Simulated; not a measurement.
Reactions of ClGeH3 (`[Cl][GeH3]`).

Isolated molecules relaxed with PBE0-D4/def2-TZVP; ΔE leaves out vibrations. CCSD(T)/CBS is the MP2 limit (def2-TZVPP, def2-QZVPP) plus CCSD(T) − MP2 in def2-TZVPP, frozen cores. This one scheme is used for every species. Functionals use def2-TZVPP. B3LYP here is the variant with VWN-RPA as its local correlation; programs differ in this. For Ge outer-core shells are correlated without core-valence functions, which leaves a few kJ/mol of doubt a bond. Scalar relativity is left out up to krypton. One conformer a species, not always the lowest.

```tsv
reaction	CCSD(T)/CBS(def2) (eV)
`[Cl][GeH3]` + `CBNC[SiH3]` → `C[BH][GeH2][Cl]` + `NC[SiH3]`	1.53
`[Cl][GeH3]` + `C#[C][AlH2]` → `C#[C][AlH][GeH3]` + HCl	0.38
`[Cl][GeH3]` + `OC(O)O` → `OC(O)[O][GeH3]` + HCl	?
`[Cl][GeH3]` + `[SiH3][SiH2]S` → `[SiH3][SiH2][S][GeH3]` + HCl	0.16
```

Fill in the missing values. (Estimate.)

The calculation gave: `[Cl][GeH3]` + `OC(O)O` → `OC(O)[O][GeH3]` + HCl: +0.43 eV.

Largest T1 diagnostic: 0.013, for `C#[C][AlH][GeH3]`.

Wall-clock times of runs on species here (2 to 10 atoms): CCSD(T)/def2-QZVPP single point, 0.95 s; PBE0-D4/def2-TZVP vibrational analysis (7 runs), 1.5 s to 3.4 min each. They ran on 2 threads of Arm Neoverse V1 or Arm Neoverse V2 (where recorded). Some hosts were shared, and the program was a development build.
